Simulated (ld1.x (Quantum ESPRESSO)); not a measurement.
tantalum (Ta) TM: all-electron and pseudo phase curves

```
Element                 : Ta (Z = 73)
Generator               : ld1.x (Quantum ESPRESSO) 7.5
Type                    : norm-conserving Troullier–Martins (Kleinman–Bylander form)
Functional              : revPBE
Relativity              : scalar-relativistic
Frozen core             : [Kr] 4d10
Valence charge          : 27
Reference configuration : 4f14 5s2 5p6 5d3 6s2 6p0
Partial waves           : 5s (bound): rc 1.25 bohr; 5p (bound): rc 2.10 bohr; 5d (bound): rc 2.85 bohr; 4f (bound): rc 0.55 bohr
Local potential         : all-electron potential smoothed inside 1.80 bohr (lloc = -1)
Core correction         : a·sin(br)/r model core inside 0.55 bohr
```

Occupied shells without a wave of their own: 6s. They enter only through the test configuration that unscreens the potential, and ld1.x also counts them in the model core charge.

The phase is arctan(r·u′/u) with u = r·R(r), unwrapped; energies in Ry, scanned from -7 to 5 Ry. A pole is an energy at which the radial function vanishes at the test radius. The pseudo phase is shifted by a multiple of π to meet the all-electron one at the reference energy, and phase errors are pseudo minus all-electron; the curves can meet again beyond the range given. Levels narrower than the energy grid can be missing from the lists of poles. n/a: not evaluated, since a narrow level or a reset projector energy made the automatic matching unsafe.

| channel | radius (bohr) | reference energy (Ry) | poles, all-electron | poles, pseudo | unbroken range about the reference energy with phases within 0.05 rad | phase error 1 Ry above the reference energy (rad) |
| --- | --- | --- | --- | --- | --- | --- |
| s | 3.09 | -5.36 | -5.36, 1.05 | -5.36, 1.20 | below -0.8 | +0.000 |
| p | 3.09 | -2.89 | -2.86, 2.30 | -2.86, 2.28 | below 4.5 | +0.000 |
| d | 3.09 | -0.26 | 0.10, 4.53 | 0.10, 4.90 | below 1.6 | +0.004 |
| f | 3.09 | -1.81 | 2.90 | 3.07 | n/a | n/a |

A Bessel basis up to 400 Ry misses an occupied level by 1.58 Ry, so cutoffs and ghosts were not judged. The potential misses its own reference levels by up to 0.3 eV. ld1.x takes every shell without a wave as core, so the model core holds the 6s electrons as well and exchange and correlation see them twice. This cancels in the reference configuration, but the file is broken for other ones, and its errors say nothing about a proper core correction.

Phases in the d channel:

```json
{"E (Ry)": "-7.00", "all-electron": "1.448", "pseudo": "1.448"}
{"E (Ry)": "-6.74", "all-electron": "1.445", "pseudo": "1.445"}
{"E (Ry)": "-6.48", "all-electron": "1.443", "pseudo": "1.443"}
{"E (Ry)": "-6.22", "all-electron": "1.440", "pseudo": "1.440"}
{"E (Ry)": "-5.96", "all-electron": "1.437", "pseudo": "1.437"}
{"E (Ry)": "-5.70", "all-electron": "1.434", "pseudo": "1.434"}
{"E (Ry)": "-5.44", "all-electron": "1.431", "pseudo": "1.431"}
{"E (Ry)": "-5.18", "all-electron": "1.427", "pseudo": "1.427"}
{"E (Ry)": "-4.92", "all-electron": "1.423", "pseudo": "1.423"}
{"E (Ry)": "-4.66", "all-electron": "1.419", "pseudo": "1.419"}
{"E (Ry)": "-4.40", "all-electron": "1.415", "pseudo": "1.415"}
{"E (Ry)": "-4.14", "all-electron": "1.409", "pseudo": "1.409"}
{"E (Ry)": "-3.88", "all-electron": "1.404", "pseudo": "1.404"}
{"E (Ry)": "-3.62", "all-electron": "1.398", "pseudo": "1.398"}
{"E (Ry)": "-3.36", "all-electron": "1.391", "pseudo": "1.391"}
{"E (Ry)": "-3.10", "all-electron": "1.383", "pseudo": "1.383"}
{"E (Ry)": "-2.84", "all-electron": "1.374", "pseudo": "1.374"}
{"E (Ry)": "-2.58", "all-electron": "1.363", "pseudo": "1.363"}
{"E (Ry)": "-2.32", "all-electron": "1.350", "pseudo": "1.350"}
{"E (Ry)": "-2.06", "all-electron": "1.334", "pseudo": "1.335"}
{"E (Ry)": "-1.80", "all-electron": "1.314", "pseudo": "1.315"}
{"E (Ry)": "-1.54", "all-electron": "1.288", "pseudo": "1.288"}
{"E (Ry)": "-1.28", "all-electron": "1.249", "pseudo": "1.249"}
{"E (Ry)": "-1.02", "all-electron": "1.185", "pseudo": "1.185"}
{"E (Ry)": "-0.76", "all-electron": "1.052", "pseudo": "1.053"}
{"E (Ry)": "-0.50", "all-electron": "0.579", "pseudo": "0.580"}
{"E (Ry)": "-0.24", "all-electron": "-1.036", "pseudo": "-1.036"}
{"E (Ry)": "0.02", "all-electron": "-1.512", "pseudo": "-1.512"}
{"E (Ry)": "0.28", "all-electron": "-1.659", "pseudo": "-1.658"}
{"E (Ry)": "0.54", "all-electron": "-1.748", "pseudo": "-1.745"}
{"E (Ry)": "0.80", "all-electron": "-1.826", "pseudo": "-1.821"}
{"E (Ry)": "1.06", "all-electron": "-1.919", "pseudo": "-1.909"}
{"E (Ry)": "1.32", "all-electron": "-2.053", "pseudo": "-2.032"}
{"E (Ry)": "1.58", "all-electron": "-2.295", "pseudo": "-2.244"}
{"E (Ry)": "1.84", "all-electron": "-2.806", "pseudo": "-2.671"}
{"E (Ry)": "2.10", "all-electron": "-3.593", "pseudo": "-3.409"}
{"E (Ry)": "2.36", "all-electron": "-4.098", "pseudo": "-3.987"}
{"E (Ry)": "2.62", "all-electron": "-4.332", "pseudo": "-4.267"}
{"E (Ry)": "2.88", "all-electron": "-4.457", "pseudo": "-4.412"}
{"E (Ry)": "3.14", "all-electron": "-4.534", "pseudo": "-4.499"}
{"E (Ry)": "3.40", "all-electron": "-4.587", "pseudo": "-4.557"}
{"E (Ry)": "3.66", "all-electron": "-4.626", "pseudo": "-4.599"}
{"E (Ry)": "3.92", "all-electron": "-4.657", "pseudo": "-4.632"}
{"E (Ry)": "4.18", "all-electron": "-4.683", "pseudo": "-4.658"}
{"E (Ry)": "4.44", "all-electron": "-4.705", "pseudo": "-4.680"}
{"E (Ry)": "4.70", "all-electron": "-4.726", "pseudo": "-4.699"}
{"E (Ry)": "4.96", "all-electron": "-4.745", "pseudo": "-4.716"}
```

Time and hardware: the calculation behind this took 2.4 s (wall time) on one thread (processor not recorded).
